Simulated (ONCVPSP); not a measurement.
# Sm: ONCV pseudisation with PBEsol, scalar-relativistic reference atom.

ONCVPSP 4.0.1 was run on this input:

```
# ATOM AND REFERENCE CONFIGURATION
# atsym  z   nc   nv     iexc    psfile
  Sm 62.00   11    2  -116133      upf
#
#   n    l    f
    1    0    2.00
    2    0    2.00
    2    1    6.00
    3    0    2.00
    3    1    6.00
    3    2   10.00
    4    0    2.00
    4    1    6.00
    4    2   10.00
    5    0    2.00
    5    1    6.00
    4    3    6.00
    6    0    1.50
#
# PSEUDOPOTENTIAL AND OPTIMIZATION
# lmax
    3
#
#   l,   rc,      ep,       ncon, nbas, qcut
    0    3.90    0.00    4    9    2.10
    1    3.50    0.20    4    9    2.00
    2    3.75    0.22    4    8    2.80
    3    1.10    0.00    3    7   13.80
#
# LOCAL POTENTIAL
# lloc, lpopt,  rc(5),   dvloc0
    4    4    0.80    4.00
#
# VANDERBILT-KLEINMAN-BYLANDER PROJECTORs
# l, nproj, debl
    0    2    3.00
    1    2    2.20
    2    3    0.90
    3    1    0.50
#
# MODEL CORE CHARGE
# icmod, fcfact, rcfact
    0    0.00    0.00
#
# LOG DERIVATIVE ANALYSIS
# epsh1, epsh2, depsh
   -2.00    5.00    0.02
#
# OUTPUT GRID
# rlmax, drl
    6.00    0.01
#
# TEST CONFIGURATIONS
# ncnf
    4
# nvcnf
#   n    l    f
    2
    4    3    6.00
    6    0    2.00
#
    2
    4    3    6.00
    6    0    1.00
#
    2
    4    3    6.00
    6    0    0.00
#
    3
    4    3    6.00
    6    0    0.00
    6    1    1.00
#
```

Command:

```bash
oncvpsp.x < Sm.dat > Sm.out
```

The program printed (shortened: citation, most of the input echo, consistency checks and plot data are left out):

```
ONCVPSP  (Optimized Norm-Conservinng Vanderbilt PSeudopotential)
scalar-relativistic version 4.0.1

#   n    l    f        energy (Ha)
    1    0    2.00    -1.7148380E+03
    2    0    2.00    -2.8032138E+02
    2    1    6.00    -2.5009245E+02
    3    0    2.00    -6.1491825E+01
    3    1    6.00    -5.2043654E+01
    3    2   10.00    -3.9248812E+01
    4    0    2.00    -1.2295359E+01
    4    1    6.00    -9.1903885E+00
    4    2   10.00    -4.8359999E+00
    5    0    2.00    -1.6994345E+00
    5    1    6.00    -9.6230640E-01
    4    3    6.00    -1.9920198E-01
    6    0    1.50    -2.1849807E-01

Reference configufation results
  iterations    35
  all-electron total energy (Ha)   -1.04234476D+04

Begin loop to  construct optimized pseudo wave functions
and semi-local pseudopoentials for all angular momenta

   Wellstate for l =  0  n = 10
     eigenvalue =   2.7815
     asymptotic potential =   3.2815
     half-point radius =  6.4535

Calculating optimized projector #   1

 for l=   0

    Fraction of norm inside rc  0.498410
    Optimizing pswf for qcut=   2.10 a_B^-1,  ecut=   2.21 Ha
    Residual kinetic energy error=  5.81D-05 Ha

    Energy error per electron        Cutoff
         Ha          eV             Ha
         0.01000     0.27211        0.88
         0.00100     0.02721        1.51
         0.00010     0.00272        2.25
         0.00001     0.00027        8.65

Calculating optimized projector #   2

 for l=   0

    Fraction of norm inside rc  0.176637
    Optimizing pswf for qcut=   2.10 a_B^-1,  ecut=   2.21 Ha
    Residual kinetic energy error=  2.39D-01 Ha

    Energy error per electron        Cutoff
         Ha          eV             Ha
         0.01000     0.27211       16.74
         0.00100     0.02721       20.55
         0.00010     0.00272       26.53
         0.00001     0.00027       39.13

WARNING wellstate: moderately localized bound state found for n= 6 l=  1
WARNING scattering state with energy  0.05000000
WARNING will be used for the first projector

   Wellstate for l =  1  n =  7
     eigenvalue =   0.0500
     asymptotic potential =   0.5500
     half-point radius = 16.0619

   Wellstate for l =  1  n =  9
     eigenvalue =   2.2500
     asymptotic potential =   2.7500
     half-point radius =  6.0827

Calculating optimized projector #   1

 for l=   1

    Fraction of norm inside rc  0.099511
    Optimizing pswf for qcut=   2.00 a_B^-1,  ecut=   2.00 Ha
    Residual kinetic energy error=  9.58D-05 Ha

    Energy error per electron        Cutoff
         Ha          eV             Ha
         0.01000     0.27211        0.39
         0.00100     0.02721        1.31
         0.00010     0.00272        1.98
         0.00001     0.00027       15.23

Calculating optimized projector #   2

 for l=   1

    Fraction of norm inside rc  0.185195
    Optimizing pswf for qcut=   2.00 a_B^-1,  ecut=   2.00 Ha
    Residual kinetic energy error=  1.90D-01 Ha

    Energy error per electron        Cutoff
         Ha          eV             Ha
         0.01000     0.27211        5.61
         0.00100     0.02721       15.12
         0.00010     0.00272       25.42
         0.00001     0.00027       28.66

WARNING wellstate: localized bound state found for n= 5 l= 2
WARNING this state with energy -0.15938838
WARNING will be used for the first projector

   Wellstate for l =  2  n =  7
     eigenvalue =   0.7406
     asymptotic potential =   1.2406
     half-point radius =  6.6619

   Wellstate for l =  2  n =  8
     eigenvalue =   1.6406
     asymptotic potential =   2.1406
     half-point radius =  6.2172

Calculating optimized projector #   1

 for l=   2

    Fraction of norm inside rc  0.749522
    Optimizing pswf for qcut=   2.80 a_B^-1,  ecut=   3.91 Ha
    Residual kinetic energy error=  1.54D-03 Ha

    Energy error per electron        Cutoff
         Ha          eV             Ha
         0.01000     0.27211        3.10
         0.00100     0.02721        4.39
         0.00010     0.00272       15.25
         0.00001     0.00027       17.83

Calculating optimized projector #   2

 for l=   2

    Fraction of norm inside rc  0.302188
    Optimizing pswf for qcut=   2.80 a_B^-1,  ecut=   3.91 Ha
    Residual kinetic energy error=  1.56D-02 Ha

    Energy error per electron        Cutoff
         Ha          eV             Ha
         0.01000     0.27211        4.16
         0.00100     0.02721       11.44
         0.00010     0.00272       20.55
         0.00001     0.00027       23.53

Calculating optimized projector #   3

 for l=   2

    Fraction of norm inside rc  0.244805
    Optimizing pswf for qcut=   2.80 a_B^-1,  ecut=   3.91 Ha
    Residual kinetic energy error=  7.10D-02 Ha

    Energy error per electron        Cutoff
         Ha          eV             Ha
         0.01000     0.27211        5.10
         0.00100     0.02721        9.14
         0.00010     0.00272       23.39
         0.00001     0.00027       29.04

Calculating optimized projector #   1

 for l=   3

    Fraction of norm inside rc  0.677130
    Optimizing pswf for qcut=  13.82 a_B^-1,  ecut=  95.45 Ha
    Residual kinetic energy error=  1.02D-04 Ha

    Energy error per electron        Cutoff
         Ha          eV             Ha
         0.01000     0.27211       75.51
         0.00100     0.02721       85.95
         0.00010     0.00272       97.03

Construct Vanderbilt / Kleinmman-Bylander projectors

B matrix Hermiticity error, ll=   0
   1   2   -6.0906E-05

  Orthonormal projector coefficients  1.4462E+01  1.4055E+00

B matrix Hermiticity error, ll=   1
   1   2   -3.9608E-05

  Orthonormal projector coefficients  5.8158E+00  5.5128E-01

B matrix Hermiticity error, ll=   2
   1   2   -3.5608E-05
   1   3    5.8527E-05
   2   3    4.7437E-05

  Orthonormal projector coefficients  4.7387E+00 -1.4806E+00 -6.9008E-01

Pseudoatom total energy  -19.332736

Diagnostic tests using Vanderbilt-Kleinman-Bylander pseudopotentials
  1 or more projectors used as specified by nproj input data

   l    rcore       rmatch      e in        delta e   norm test  slope test

   0   3.9224563   4.0415505  -0.2184981  -0.0000002   1.0000088   1.0000131
   0   3.9224563   4.0415505   2.7815019   0.0000145   1.0000177   1.0000177

   1   3.5010352   3.6073342   0.0500000   0.0000009   1.0000266   1.0000266
   1   3.5010352   3.6073342   2.2500000   0.0000267   0.9999534   0.9999534

   2   3.7615968   3.8758071  -0.1593884  -0.0000004   1.0000231   1.0000219
   2   3.7615968   3.8758071   0.7406116   0.0000041   1.0000802   1.0000802
   2   3.7615968   3.8758071   1.6406116   0.0000012   1.0000941   1.0000941

   3   1.1035352   1.1370409  -0.1992020  -0.0001497   0.9999795   0.9996751

 Testing for bound ghosts
   n   l    E NL Schr. Eq   E Basis Diag.   E Cutoff

       0                       -6.682392     22.59  WARNING - GHOST(-)
   1   0       -0.218498       -0.218370     22.59

       1                       -6.056565     32.08  WARNING - GHOST(-)
       1                       -0.112430     32.08  WARNING - GHOST(-)

   3   2       -0.159389       -0.159262     31.33

   4   3       -0.199352       -0.187013    177.11

 Testing for highly-localized positive-energy ghosts
       l    <radius>/rc     E Basis Diag.   E Cutoff

       0        0.896270        1.540375     22.59  WARNING - GHOST(+)

       1        0.509925        2.084329     32.08  WARNING - GHOST(+)

       2        0.194439        1.740489     31.33  WARNING - GHOST(+)

Test configuration 0

   n   l     f        eae           eps        diff
   1   0  2.0000-1714.83802987
   2   0  2.0000 -280.32138405
   2   1  6.0000 -250.09244764
   3   0  2.0000  -61.49182522
   3   1  6.0000  -52.04365428
   3   2 10.0000  -39.24881193
   4   0  2.0000  -12.29535909
   4   1  6.0000   -9.19038854
   4   2 10.0000   -4.83599986
   5   0  2.0000   -1.69943449
   5   1  6.0000   -0.96230640
   4   3  6.0000   -0.19920198   -0.19935171   -1.50D-04
   6   0  1.5000   -0.21849807   -0.21849827   -1.94D-07

    Total energies and differences
      AE_ref= -1.04234476D+04  AE_tst= -1.04234476D+04  dif=  0.00D+00
      PS_ref= -1.93327361D+01  PS_tst= -1.93327361D+01  dif=  1.42D-13
      PSP excitation error= -1.42D-13

Test configuration 1

   n   l     f        eae           eps        diff
   1   0  2.0000-1714.73071698
   2   0  2.0000 -280.21450617
   2   1  6.0000 -249.98550770
   3   0  2.0000  -61.38553954
   3   1  6.0000  -51.93735562
   3   2 10.0000  -39.14245776
   4   0  2.0000  -12.18882821
   4   1  6.0000   -9.08376851
   4   2 10.0000   -4.72923595
   5   0  2.0000   -1.59124531
   5   1  6.0000   -0.85427839
   4   3  6.0000   -0.09220479   -0.09329230   -1.09D-03
   6   0  2.0000   -0.13233109   -0.13225360    7.75D-05

    Total energies and differences
      AE_ref= -1.04234476D+04  AE_tst= -1.04235353D+04  dif= -8.77D-02
      PS_ref= -1.93327361D+01  PS_tst= -1.94201873D+01  dif= -8.75D-02
      PSP excitation error= -2.59D-04

Test configuration 2

   n   l     f        eae           eps        diff
   1   0  2.0000-1714.95616508
   2   0  2.0000 -280.43888387
   2   1  6.0000 -250.21002372
   3   0  2.0000  -61.60855390
   3   1  6.0000  -52.16039869
   3   2 10.0000  -39.36562733
   4   0  2.0000  -12.41236731
   4   1  6.0000   -9.30750280
   4   2 10.0000   -4.95328144
   5   0  2.0000   -1.81823721
   5   1  6.0000   -1.08067787
   4   3  6.0000   -0.31664111   -0.31573613    9.05D-04
   6   0  1.0000   -0.30927847   -0.30884142    4.37D-04

    Total energies and differences
      AE_ref= -1.04234476D+04  AE_tst= -1.04233158D+04  dif=  1.32D-01
      PS_ref= -1.93327361D+01  PS_tst= -1.92009935D+01  dif=  1.32D-01
      PSP excitation error=  9.79D-05

Test configuration 3

   n   l     f        eae           eps        diff
   1   0  2.0000-1715.22033636
   2   0  2.0000 -280.70129655
   2   1  6.0000 -250.47262991
   3   0  2.0000  -61.86891563
   3   1  6.0000  -52.42080051
   3   2 10.0000  -39.62621867
   4   0  2.0000  -12.67341177
   4   1  6.0000   -9.56881002
   4   2 10.0000   -5.21499389
   5   0  2.0000   -2.08300635
   5   1  6.0000   -1.34324387
   4   3  6.0000   -0.57832354   -0.57232492    6.00D-03

    Total energies and differences
      AE_ref= -1.04234476D+04  AE_tst= -1.04229120D+04  dif=  5.36D-01
      PS_ref= -1.93327361D+01  PS_tst= -1.88041449D+01  dif=  5.29D-01
      PSP excitation error=  7.06D-03

Test configuration 4

   n   l     f        eae           eps        diff
   1   0  2.0000-1715.00094427
   2   0  2.0000 -280.48317047
   2   1  6.0000 -250.25433064
   3   0  2.0000  -61.65220122
   3   1  6.0000  -52.20405441
   3   2 10.0000  -39.40935755
   4   0  2.0000  -12.45644895
   4   1  6.0000   -9.35169678
   4   2 10.0000   -4.99765927
   5   0  2.0000   -1.86456158
   5   1  6.0000   -1.12589819
   4   3  6.0000   -0.36113791   -0.36324488   -2.11D-03
   6   1  1.0000   -0.21856188   -0.21768960    8.72D-04

    Total energies and differences
      AE_ref= -1.04234476D+04  AE_tst= -1.04232009D+04  dif=  2.47D-01
      PS_ref= -1.93327361D+01  PS_tst= -1.90882821D+01  dif=  2.44D-01
      PSP excitation error=  2.32D-03
```

Note: ghosts flagged at negative energy: s at -181.8 eV, p at -164.8 eV (a further GHOST(-) flag falls on a real empty level of the atom); GHOST(+) flagged for s at 41.9 eV, d at 47.4 eV, p at 56.7 eV. A true bound ghost makes a file unfit for plane-wave use.

The run took about 8.6 s on one core of a shared server CPU.
